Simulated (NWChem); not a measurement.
```tsv
	SMILES	formula	geometry optimised at
A	[OH][GeH2][F]	GeH3OF	PBE-D3(BJ)/def2-SVP
B	[Cl][GeH]	GeHCl, singlet	PBE0-D3(BJ)/def2-TZVP
C	[SbH2][SiH3]	SiSbH5	PBE0/def2-SVP
D	[F][GeH]([F])[OH]	GeH2OF2	PBE0/def2-SVP
```

Problem. Rank by dipole moment, lowest first, as NWChem gives it at PW91/def2-TZVP; def2 core potentials past Kr. Flexible species stand in one conformer each, which need not be the lowest.

Solution. C (0.27 D), D (1.16 D), B (1.60 D), A (1.91 D)
